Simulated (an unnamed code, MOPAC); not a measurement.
nanodot Si35H35(trifluoromethyl), monohydride site nearest the centre, neutral singlet in the gas phase. 

Z-matrix (Å, degrees):
```
Si
Si 1 2.3465
Si 2 2.3471 1 106.92
C 3 1.9579 2 105.95 1 -179.97
F 4 1.3576 3 112.15 2 -179.97
F 4 1.3645 5 107.05 3 -122.89
F 4 1.3646 5 107.04 6 -114.25
Si 1 2.3482 2 109.03 3 -179.99
Si 1 2.3487 2 109.29 3 -59.98
Si 1 2.3487 2 109.30 3 59.99
Si 3 2.3493 4 107.70 5 60.24
H 11 1.5111 3 108.43 4 -63.23
Si 3 2.3493 4 107.74 5 -60.17
H 13 1.5111 3 108.43 4 63.19
Si 2 2.3529 1 110.31 8 60.57
H 15 1.5093 2 108.53 1 -179.49
Si 2 2.3529 1 110.31 8 -60.55
H 17 1.5093 2 108.52 1 179.51
Si 8 2.3533 1 109.21 2 -179.99
H 19 1.5120 8 108.42 1 -180.00
Si 9 2.3541 1 109.31 2 -59.36
H 21 1.5122 9 108.18 1 -179.87
Si 10 2.3542 1 109.31 2 59.35
H 23 1.5122 10 108.18 1 179.85
Si 10 2.3543 1 109.92 2 -60.80
H 25 1.5119 10 108.28 1 -179.41
Si 9 2.3543 1 109.92 2 60.78
H 27 1.5119 9 108.27 1 179.40
Si 8 2.3543 1 109.05 2 -59.93
H 29 1.5121 8 108.21 1 -179.74
Si 10 2.3544 1 108.97 2 179.62
H 31 1.5121 10 108.29 1 -179.92
Si 8 2.3544 1 109.05 2 59.92
H 33 1.5122 8 108.20 1 179.72
Si 15 2.3544 16 110.38 7 75.03
H 35 1.5122 15 109.17 16 62.22
Si 9 2.3544 1 108.96 2 -179.62
H 37 1.5121 9 108.29 1 179.93
Si 17 2.3544 18 110.36 6 -75.14
H 39 1.5122 17 109.17 18 -62.24
Si 11 2.3556 12 111.30 3 -121.26
H 41 1.5067 11 110.22 12 56.63
H 41 1.5094 42 108.60 7 165.46
Si 13 2.3556 14 111.29 3 121.22
H 44 1.5068 13 110.18 14 -56.75
H 44 1.5094 45 108.60 6 -165.41
Si 33 2.3559 34 109.62 8 -119.74
H 47 1.5123 33 108.91 34 -61.72
Si 29 2.3560 30 109.62 8 119.75
H 49 1.5123 29 108.91 30 61.72
Si 29 2.3563 30 109.52 8 -119.62
H 51 1.5123 29 109.01 30 -61.75
Si 33 2.3563 34 109.51 8 119.59
H 53 1.5123 33 109.02 34 61.77
Si 37 2.3564 38 109.57 9 119.62
H 55 1.5123 37 109.01 38 61.68
Si 31 2.3565 32 109.55 10 -119.60
H 57 1.5123 31 109.01 32 -61.69
Si 49 2.3567 50 110.21 29 120.59
H 59 1.5092 49 109.93 50 59.50
H 59 1.5094 60 108.38 47 -120.04
Si 25 2.3568 26 109.61 10 -119.87
H 62 1.5121 25 109.12 26 -62.40
Si 62 2.3563 63 110.39 25 -120.61
H 64 1.5093 62 109.88 63 59.43
H 64 1.5093 65 108.37 62 120.02
Si 64 2.3565 65 109.97 66 120.16
H 67 1.5123 64 110.12 65 -59.50
Si 51 2.3568 52 110.17 29 -120.53
H 69 1.5094 51 109.76 52 58.96
H 69 1.5094 70 108.33 51 120.06
Si 53 2.3568 54 110.17 33 120.42
H 72 1.5094 53 110.00 54 59.90
H 72 1.5094 73 108.33 55 -119.99
```
Charge 0, spin multiplicity 1.

All levels are single points at this geometry (PBE-D3(BJ)/def2-SVP); Pople sets use spherical d functions. Orbital energies aren't observables, and empty levels follow the basis.

PM7 in MOPAC gives gap (eV) = 8.49.

Task: Estimate the gap (eV) from each of these levels: PBE-D3(BJ)/def2-SVP in the unnamed code; PBE0-D3(BJ)/def2-SVP in the unnamed code; AM1 in MOPAC; PM3 in MOPAC; PM6 in MOPAC.

Result: 
```
level                           gap (eV)
------------------------------  --------
PBE-D3(BJ)/def2-SVP in unnamed      3.64
PBE0-D3(BJ)/def2-SVP in unnamed     5.20
AM1 in MOPAC                        7.64
PM3 in MOPAC                        5.41
PM6 in MOPAC                        5.94
```
